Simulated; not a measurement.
Gas-phase electronic energies from the program, PBE0-D4/def2-TZVP geometries. CCSD(T)/CBS adds triple-zeta CCSD(T) − MP2 to the extrapolated MP2 energy (def2 sets, frozen cores). This one scheme is used for every species. Functionals use def2-TZVPP. B3LYP here is the variant with VWN-RPA as its local correlation; programs differ in this. Elements past krypton have def2 core potentials. For Te outer-core shells are correlated without core-valence functions, which leaves a few kJ/mol of doubt a bond. One conformer a species, not always the lowest.

Reaction (silylene loss): `[SiH3][Te]CCl` → `ClC[TeH]` + `[SiH2]`

```
        level  ΔE (kcal/mol)  difference from CCSD(T)/CBS
    r2SCAN-D4           75.4                          4.7
     B3LYP-D4           69.0                         -1.7
      ωB97M-V           68.4                         -2.3
          PBE           70.0                         -0.7
       revPBE           66.5                         -4.2
       r2SCAN           74.9                          4.2
        B3LYP           65.6                         -5.1
      r2SCANh           75.0                          4.3
HF/def2-TZVPP           64.6                         -6.1
HF/def2-QZVPP           64.8                         -5.9
  CCSD(T)/CBS           70.7                            0
```

Largest T1 diagnostic among the species: 0.014.

In def2-TZVPP, CCSD(T) changes the Hartree–Fock value by +3.2 kcal/mol (the triples alone add +1.4 kcal/mol) and MP2 changes it by +9.6 kcal/mol. At CCSD(T), def2-SVP lies −5.7 kcal/mol from the extrapolated value and def2-TZVPP −2.9 kcal/mol.

CCSD(T)/CBS has its own doubt, a few kJ/mol and more with outer-core shells, so smaller differences from it don't rank the levels.

Wall times of runs on species here (3 to 9 atoms): CCSD(T)/def2-QZVPP single point, 2.1 s on 2 threads; B3LYP-D4/def2-TZVPP single point (3 runs), 0.3 to 5.5 s each on 2 to 4 threads; MP2/def2-QZVPP single point (2 runs), 12 to 20 s each on 2 to 4 threads; PBE0-D4/def2-TZVP vibrational analysis (3 runs), 0.9 s to 2.4 min each on 2 to 4 threads. The processor was Arm Neoverse V1 (where recorded). Some hosts were shared, and the program was a development build.
